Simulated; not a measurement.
Isolated molecules relaxed with PBE0-D4/def2-TZVP; ΔE leaves out vibrations. CBS: MP2 limit from def2 TZ/QZ plus the TZ coupled-cluster correction, frozen cores. DFT in def2-TZVPP. B3LYP here is the variant with VWN-RPA as its local correlation; programs differ in this. Elements past krypton have def2 core potentials. For Sb outer-core shells are correlated without core-valence functions, which leaves a few kJ/mol of doubt a bond. One conformer a species, not always the lowest.

Reaction (formal exchange of groups at a B–S bond): `BSC(=C)[SiH3]` + `[CH3][SbH][CH3]` → `[BH2][Sb]([CH3])[CH3]` + `C=C([SiH3])S`

```csv
level,ΔE (kJ/mol)
r2SCAN-D4,108.4
B3LYP,104.8
MP2/CBS(def2),103.0
CCSD/CBS(def2),100.1
```

Task: What does CCSD(T)/CBS give? (Best estimate.)

Result: the program gave: +102.2 kJ/mol. The listed levels differ from it by 6.2, 2.6, 0.8, -2.1 kJ/mol.

Largest T1 diagnostic among the species: 0.014.

In def2-TZVPP, CCSD(T) changes the Hartree–Fock value by +5.4 kJ/mol (the triples alone add +2.1 kJ/mol) and MP2 changes it by +6.3 kJ/mol.

CCSD(T)/CBS has its own doubt, a few kJ/mol and more with outer-core shells, so smaller differences from it don't rank the levels.

Wall times of runs on species here (10 to 12 atoms): PBE0-D4/def2-TZVPP single point (4 runs), 2.6 to 4.2 s each; CCSD(T)/def2-TZVPP single point (4 runs), 44 s to 3.3 min each. They ran on 2 to 4 threads of various AMD EPYC and Arm Neoverse processors (where recorded). Some hosts were shared, so the times are rough. The program was a development build.
